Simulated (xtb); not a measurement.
Be(Br)(iPr) (C3H7BeBr), SMILES C[CH](C)[Be][Br]. All values are semi-empirical tight-binding results from xtb (GFN2-xTB unless named), good for trends rather than for accurate numbers. Geometry optimised at GFN2-xTB. The structure was generated by enumeration; whether it is a known compound was not checked. The values are those of a single conformer.

For metal compounds this method's bond lengths and energies can be far off.

```yaml
point_group_as_xtb_finds_it: Cs
orbital_gap: 4.85 eV
zero_point_energy: 59.1 kcal/mol
G − E(el) at 298.15 K (modified RRHO): 38.4 kcal/mol
```
